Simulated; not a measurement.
Reactions of CH₇GeNS, SMILES `NC[S][GeH3]`.

Calculated with an electronic-structure code (gas phase, PBE0-D4/def2-TZVP geometries, no zero-point term in ΔE). CBS: MP2 limit from def2 TZ/QZ plus the TZ coupled-cluster correction, frozen cores. This one scheme is used for every species. DFT in def2-TZVPP. Open shells (•) are unrestricted, without spin–orbit coupling. For Ge outer-core shells are correlated without core-valence functions, which leaves a few kJ/mol of doubt a bond. Scalar relativity is left out up to krypton. Each species was taken in one conformer, which may not be the lowest.

| reaction | r2SCAN-D4 (eV) | PBE-D4 (eV) | CCSD/CBS(def2) (eV) | MP2/CBS(def2) (eV) |
| --- | --- | --- | --- | --- |
| `NC[S][GeH3]` + CH₃OH → `C[O][GeH3]` + `NCS` | 0.36 | 0.41 | 0.34 | 0.39 |
| `NC[S][GeH3]` + `NB(O)Cl` → `NB(Cl)[O][GeH3]` + `NCS` | 0.44 | 0.50 | 0.37 | 0.44 |
| `NC[S][GeH3]` + H₂O → `[OH][GeH3]` + `NCS` | 0.38 | 0.44 | 0.39 | 0.46 |
| `NC[S][GeH3]` + `OCO` → `NCOCO` + `[SH][GeH3]` | 0.25 | 0.30 | 0.27 | 0.38 |
| `NC[S][GeH3]` + H₂S → `SC[S][GeH3]` + NH₃ | -0.11 | -0.13 | -0.13 | -0.21 |
| `NC[S][GeH3]` → `[CH2]N`• + `[S][GeH3]`• | 2.84 | 3.03 | 3.00 | 3.41 |
| `NC[S][GeH3]` + `[NH2][GeH2][F]` → `[F][GeH2][NH][GeH3]` + `NCS` | 0.56 | 0.59 | 0.46 | 0.51 |
| `NC[S][GeH3]` + CH₃NH₂ → `C[NH][GeH3]` + `NCS` | 0.63 | 0.65 | 0.57 | 0.62 |
| `NC[S][GeH3]` + `OCF` → `NCOCF` + `[SH][GeH3]` | 0.01 | 0.06 | 0.06 | 0.16 |
| `NC[S][GeH3]` → `NCS` + `[GeH2]` | 2.48 | 2.32 | 2.26 | 2.54 |

Problem. Give the CCSD(T)/CBS values in the same order. (Best estimate.)

Solution. Computed: 0.36, 0.39, 0.42, 0.30, -0.15, 3.14, 0.48, 0.59, 0.08, 2.33 eV.

Largest T1 diagnostic: 0.016, for `[CH2]N`•.

Wall-clock times of runs on species here (3 to 12 atoms): PBE-D4/def2-TZVPP single point (23 runs), 0.2 to 5 s each on 2 to 4 threads; PBE0-D4/def2-TZVP vibrational analysis (19 runs), 0.8 s to 2.8 min each on 2 to 4 threads, plus one NVIDIA H100 GPU for one of the runs. They ran on various AMD EPYC, Arm Neoverse and Intel Xeon processors (where recorded). Some hosts and some GPUs were shared, and the program was a development build.
